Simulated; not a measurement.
Reactions of `FB(CCl)[SiH2]S`.

Isolated molecules relaxed with PBE0-D4/def2-TZVP; ΔE leaves out vibrations. CCSD(T)/CBS adds triple-zeta CCSD(T) − MP2 to the extrapolated MP2 energy (def2 sets, frozen cores). This one scheme is used for every species. For Ga outer-core shells are correlated without core-valence functions, which leaves a few kJ/mol of doubt a bond. Scalar relativity is left out up to krypton. One conformer a species, not always the lowest. Close contacts that the SMILES don't draw, and that count in the energies: S···Ga 2.84 Å in `[CH3][GaH][SiH2]S`; Cl···B 2.14 Å in `S[SiH2]BCCl`.

```csv
reaction,CCSD(T)/CBS(def2) (kcal/mol)
`FB(CCl)[SiH2]S` + `CSC` → `CS[SiH2]S` + `CB(F)CCl`,?
`FB(CCl)[SiH2]S` + `C[O][AlH][Cl]` → `C[O][AlH][SiH2]S` + `FB(Cl)CCl`,13.8
`FB(CCl)[SiH2]S` + `CO[SiH3]` → `[SiH3]O[SiH2]S` + `CB(F)CCl`,?
`FB(CCl)[SiH2]S` + `C=[CH][ZnH]` → `F[B]([ZnH])CCl` + `C=C[SiH2]S`,-3.3
`FB(CCl)[SiH2]S` + `O[SiH2]CCl` → `FB(Cl)CCl` + `O[SiH2]C[SiH2]S`,?
`FB(CCl)[SiH2]S` + `[CH3][GaH][Cl]` → `[CH3][GaH][SiH2]S` + `FB(Cl)CCl`,3.7
`FB(CCl)[SiH2]S` + `CC` → `CCCCl` + `FB[SiH2]S`,10.6
`FB(CCl)[SiH2]S` + `CN(C)C` → `CB(F)CCl` + `CN(C)[SiH2]S`,-36.1
`FB(CCl)[SiH2]S` + `CF` → `FCCCl` + `FB[SiH2]S`,9.5
`FB(CCl)[SiH2]S` + `COBF` → `S[SiH2]BCCl` + `FBOCF`,43.9
```

Question: Fill in the missing values. (An estimate is asked.)

Answer: the program gave: `FB(CCl)[SiH2]S` + `CSC` → `CS[SiH2]S` + `CB(F)CCl`: -34.4 kcal/mol; `FB(CCl)[SiH2]S` + `CO[SiH3]` → `[SiH3]O[SiH2]S` + `CB(F)CCl`: -59.4 kcal/mol; `FB(CCl)[SiH2]S` + `O[SiH2]CCl` → `FB(Cl)CCl` + `O[SiH2]C[SiH2]S`: -44.7 kcal/mol.

Largest T1 diagnostic: 0.015, for `C=[CH][ZnH]`.

Wall times of runs on species here (5 to 14 atoms): PBE0-D4/def2-TZVP relaxation (26 runs), 2.7 s to 2.6 min each; PBE0-D4/def2-TZVP vibrational analysis (18 runs), 7.5 s to 3.9 min each. They ran on 2 to 4 threads of various AMD EPYC, Arm Neoverse and Intel Xeon processors (where recorded). Some hosts were shared, so the times are rough. The program was a development build.
